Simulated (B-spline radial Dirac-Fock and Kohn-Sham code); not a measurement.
# Photoemission from Lr at 1170 eV, detector at θ = 54.7°, φ = 180°

System: neutral lawrencium, 1s2 2s2 2p6 3s2 3p6 3d10 4s2 4p6 4d10 4f14 5s2 5p6 5d10 5f14 6s2 6p6 7s2 7p1. Calculated with a radial finite-basis atomic code, using Dirac-Hartree-Slater photoionisation with a Latter tail; cross sections with all multipoles, angular parameters from the dipole term and its interference with E2. Thresholds are orbital energies of the model. For linearly polarised light dσ/dΩ = σ/(4π) [1 + β P₂(cos θ) + (δ + γ cos²θ) sin θ cos φ], with θ from the polarisation vector and φ the angle between the beam and the projection of the electron momentum on the plane normal to the polarisation. The dipole factor is 1 + βP₂ and the non-dipole term is the rest of the bracket. Open shells are filled statistically over j.

```
subshell  threshold (eV)  σ (kb)      β      γ       δ  dipole factor  non-dipole term  dσ/dΩ (kb/sr)
   4d5/2          1109.0     324  -0.10  -0.06  -0.050          1.000           +0.058           27.3
   4f5/2           691.9     920   0.47  -0.07  -0.002          1.000           +0.020           74.7
   4f7/2           669.3    1190   0.53  -0.07   0.000          1.000           +0.020           96.9
      5s           511.3    15.4   0.88   0.62   0.012          1.001           -0.180           1.00
   5p1/2           426.6    10.4   0.37   0.51   0.042          1.000           -0.174          0.683
   5p3/2           305.5    59.4   0.76   0.34   0.037          1.001           -0.122           4.16
   5d3/2           180.6    62.0   0.53   0.24   0.035          1.000           -0.095           4.47
   5d5/2           162.7    96.9   1.01   0.25   0.018          1.001           -0.083           7.07
   5f5/2           22.64    89.0   0.91  -0.03   0.013          1.001           -0.003           7.07
   5f7/2           19.74     112   0.95  -0.04   0.016          1.001           -0.003           8.91
      6s           78.62    3.83   1.08   0.65   0.007          1.001           -0.182          0.250
   6p1/2           52.18    2.31   0.72   0.70  -0.001          1.001           -0.190          0.149
   6p3/2           32.44    9.58   0.93   0.36   0.015          1.001           -0.109          0.680
      7s            8.00   0.407   1.11   0.65   0.006          1.001           -0.181         0.0265
   7p1/2            4.03  0.0229   0.75   0.71  -0.004          1.001           -0.190        0.00148
   7p3/2            3.03  0.0697   0.94   0.36   0.013          1.001           -0.108        0.00495
```
